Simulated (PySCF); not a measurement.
## Dipole moment and polarisability of Tc(GeMe3)(CO)5

Tc(GeMe3)(CO)5, C8H9GeO5Tc (singlet state).
Cartesian coordinates in Å at the PBE0-D3(BJ)/def2-SVP level; atoms count from 1:
```xyz
24
C8H9GeO5Tc angstrom
Tc     0.0170   -0.0094   -1.7426
Ge    -0.0015   -0.0006    0.9108
C     -1.1107    1.4668    1.6098
C     -0.7590   -1.6623    1.6404
C      1.7942    0.2175    1.6802
H     -1.1331    1.4152    2.7098
H     -2.1453    1.3932    1.2427
H     -0.7091    2.4492    1.3205
H     -1.7879   -1.8172    1.2820
H     -0.1591   -2.5399    1.3583
H     -0.7838   -1.6006    2.7397
H      2.4586   -0.6092    1.3892
H      2.2539    1.1617    1.3525
H      1.7212    0.2320    2.7791
C     -0.0391    0.0059   -3.6988
O     -0.0776    0.0173   -4.8413
C      1.9902    0.0028   -1.6046
O      3.1255    0.0079   -1.4907
C     -1.9419   -0.0338   -1.4739
O     -3.0647   -0.0517   -1.2674
C      0.0217    1.9586   -1.5387
O      0.0343    3.0893   -1.3835
C      0.0534   -1.9801   -1.5726
O      0.0852   -3.1133   -1.4409
```

Level: B3LYP/def2-SVPD (PySCF), static field, nuclei fixed, core orbitals frozen in the response. The polarisability tensor in these axes (au):

```
x   175.27   0.17  -1.35
y     0.17 175.09   0.39
z    -1.35   0.39 201.07
```

Q: Diagonalise the tensor; give its mean and Δα, where Δα² is half the sum of the squared differences of the eigenvalues.

A: Principal values 174.94, 175.34 and 201.15 au; mean 183.81 au = 27.24 Å³ = 30.31 × 10⁻⁴⁰ C²·m²/J; Δα = 26.01 au (14 % of the mean).

Q: What is the dipole moment, and where does it point?

A: (0.06, -0.02, 0.45) D, 0.46 D in size, pointing from the negative to the positive side. Measured along this direction, the outermost atoms are O16 at the negative end and H14 at the positive end.

Q: How large is μ²/3kT at 250 K beside α?

A: In Gaussian units μ²/3kT = 2.03 Å³ against 27.24 Å³, a ratio of 0.07; the Debye molar polarisation (4π/3)N_A(α + μ²/3kT) is 73.8 cm³/mol, leaving out the vibrational part.

Q: What depolarisation ratio follows for Rayleigh scattering of linearly polarised light, taking the static tensor?

A: ρ = 3Δα²/(45ᾱ² + 4Δα²) = 2028.9/(1520363 + 2705.2) = 0.00133.

Q: Sum over states: ᾱ = Σ f/ω², ω in Eh. What share falls to these 15 lowest TDDFT singlets (eV, f)? 3.85, 0.0005; 3.85, 0.0005; 4.43, 0.0001; 4.44, 0.0000; 4.49, 0.0000; 4.59, 0.0001; 4.62, 0.0005; 4.70, 0.1140; 4.88, 0.0004; 4.89, 0.0029; 4.95, 0.0015; 4.96, 0.0012; 5.00, 0.0008; 5.00, 0.0005; 5.33, 0.0000.

A: They add up to 4.13 au, 2.2 % of the 183.81 au; the largest single term is 3.83 au, from the state at 4.70 eV. Terms in order: 0.03, 0.03, 0.00, 0.00, 0.00, 0.00, 0.02, 3.83, 0.01, 0.09, 0.04, 0.04, 0.02, 0.02, 0.00 au. Higher excitations give the rest. The strengths listed sum to 0.123.

Isolated species at its PBE0-D3(BJ)/def2-SVP geometry, gas phase. Atoms past krypton carry effective core potentials; spin–orbit coupling is left out. The calculation is non-relativistic apart from the core potentials, for germanium too.

A run of the TDDFT B3LYP/def2-SVPD calculation behind this (24 atoms in its input) took 3.6 min (wall time) on 2 threads of Intel Xeon 6975P-C, with a peak memory of 3.4 GiB. The host was shared with other jobs.
